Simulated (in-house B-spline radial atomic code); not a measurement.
Successive ionisation energies of actinium; each step leads to the configuration of the next row (after the last: [Kr] 4d10 4f14 5s2 5p1). NIST's values go from ground level to ground level; the uncertainty of those that are theory runs from under 0.1 % in few-electron ions to several per cent in heavy many-electron ones. Computed with a B-spline radial code for spherical atoms: non-relativistic Hartree-Fock, average of the configuration, point nuclei.

This level leaves out relativity, spin-orbit splitting included, which matters for heavy ions.

```csv
ion,configuration,ionisation energy (eV),tabulated value (eV),tabulated kind,computed minus tabulated (eV),highest orbital,largest mean radius (bohr)
Ac14+,[Xe] 4f14 5d7,311.1,305,tabulated theory,6.1,5d,0.89001
Ac15+,[Xe] 4f14 5d6,336.2,330,tabulated theory,6.2,5d,0.87941
Ac16+,[Xe] 4f14 5d5,361.8,355,tabulated theory,6.8,5d,0.86922
Ac17+,[Xe] 4f14 5d4,387.8,390,tabulated theory,-2.2,5d,0.85941
Ac18+,[Xe] 4f14 5d3,414.3,416,tabulated theory,-1.7,5d,0.84995
Ac19+,[Xe] 4f14 5d2,?,?,tabulated theory,?,?,?
Ac20+,[Xe] 4f14 5d1,468.4,470,tabulated theory,-1.6,5d,0.83196
Ac21+,[Xe] 4f14,?,?,tabulated theory,?,?,?
Ac22+,[Kr] 4d10 4f14 5s2 5p5,?,?,tabulated theory,?,?,?
Ac23+,[Kr] 4d10 4f14 5s2 5p4,642.9,670,tabulated theory,-27.1,5p,0.76241
Ac24+,[Kr] 4d10 4f14 5s2 5p3,672.8,710,tabulated theory,-37.2,5p,0.75669
Ac25+,[Kr] 4d10 4f14 5s2 5p2,703.0,780,tabulated theory,-77.0,5p,0.7511
```

(1) Fill in the row of Ac19+.

(2) Fill in the row of Ac21+.

(3) Fill in the row of Ac22+.

Answers

(1) ionisation energy (eV): 441.1; tabulated value (eV): 444; computed minus tabulated (eV): -2.9; highest orbital: 5d; largest mean radius (bohr): 0.84081.

(2) ionisation energy (eV): 584.2; tabulated value (eV): 610; computed minus tabulated (eV): -25.8; highest orbital: 5p; largest mean radius (bohr): 0.7747.

(3) ionisation energy (eV): 613.4; tabulated value (eV): 640; computed minus tabulated (eV): -26.6; highest orbital: 5p; largest mean radius (bohr): 0.76826.

Time and hardware: 13 timed runs behind this took 0.07 to 0.22 s of wall time each (median 0.11 s), on one thread (processor not recorded).
